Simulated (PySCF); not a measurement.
## Worked example: chemical shift, span and skew from a shielding tensor

C2H4BFO2, SMILES [C@@H]1(B(F)OC1)O. Atoms are numbered in the order given.

```xyz
10

O      1.6502    -1.1590    -0.0457
C      0.3741    -0.7552     0.3435
C     -0.8265    -0.9731    -0.6104
O     -1.3009     0.3970    -0.4890
B     -0.2121     0.7248     0.2515
F      0.1031     1.9377     0.6539
H      2.0184    -0.5112    -0.6530
H      0.1633    -1.2143     1.3243
H     -0.5222    -1.1911    -1.6459
H     -1.6065    -1.6802    -0.2889
```

Coordinates come from a PBE0-D3(BJ)/def2-SVP optimisation. The structure was generated by enumeration; whether it is a known compound was not checked. The values are those of a single conformer.

GIAO shieldings from HF/pcSseg-1 run with PySCF, non-relativistic, no solvent. The symmetric part of the tensor of C2 has the principal values 101.2, 135.4, 167.4 ppm. The same nucleus in TMS has σ = 192.6 ppm at this level (PySCF, at its B3LYP-D3(BJ)/def2-TZVP geometry).

Problem. Work out the isotropic shielding, the ¹³C shift against TMS, the span and the skew.

Solution. 
σ(iso) = (σ11 + σ22 + σ33)/3 = 134.7 ppm. δ = σ(ref) − σ(iso) = 192.6 − (134.7) = 57.9 ppm.
Span Ω = σ33 − σ11 = 66.2 ppm. Skew κ = 3(σ(iso) − σ22)/Ω = -0.03. Tumbling in solution averages the tensor to δ; in a static solid the shielding alone would spread this spin-1/2 line over Ω.
